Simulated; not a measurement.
ClK, triplet, at the geometry of the source list (a higher spin typed on purpose: for a closed-shell molecule this is an excited state).

Input for the program:
Input:
```yaml
crystal:
  periodic: [false, false, false]
  atoms:
    - {symbol: K, position_ang: [-0.79280000, -0.70020000, -0.74460000]}
    - {symbol: Cl, position_ang: [0.79280000, 0.70020000, 0.74460000]}
basis:
  gaussian:
    orbitals: pc-1.json
hamiltonian:
  xc: pbe0
magnetization: {spin_polarized: true, initial_magnetization: 2}
```
The basis file holds pc-1 in the JSON format of the Basis Set Exchange.

Problem. What does this run give for the total energy, number of basis functions, <S^2>?

Solution. 
```
Item                                Result
-------------------------  ---------------
total energy               -1059.670212 Ha
number of basis functions               42
<S^2>                                2.002
```
